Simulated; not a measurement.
Spin states of MnS, started linear. Each multiplicity (2, 4, 6, 8) was relaxed separately from this start (or a copy with other small noise):

```xyz
2

Mn    -0.0188     0.0069    -1.1218
S      0.0188    -0.0069     1.1218
```

Charge 0. Energies are electronic, without zero-point terms. Only these multiplicities were tried. The multiplicity alone is fixed; the spatial state is the one that the search reached.

Results with B3LYP (VWN5)/def2-TZVP (unrestricted):

| state | ΔE (kcal/mol) | <S²> | point group | bonding | Hessian |
|---|---|---|---|---|---|
| doublet | 49.1 | 2.51 | C∞v | same bonds | minimum |
| quartet | 22.0 | 4.99 | C∞v | same bonds | minimum |
| sextet | 0.0 | 8.83 | C∞v | same bonds | minimum |
| octet | 24.7 | 15.76 | C∞v | same bonds | minimum |

- doublet: Bond lengths (Å): Mn1–S2 2.007.
- quartet: Bonds (Å): Mn1–S2 2.160.
- sextet: Bond lengths (Å): Mn1–S2 2.064.
- octet: Bonds (Å): Mn1–S2 2.384.

doublet: <S²> is 2.51 against 0.75 for a pure state, so the energy is that of a mixture of spin states.
quartet: <S²> is 4.99 against 3.75 for a pure state, so the energy is that of a mixture of spin states.
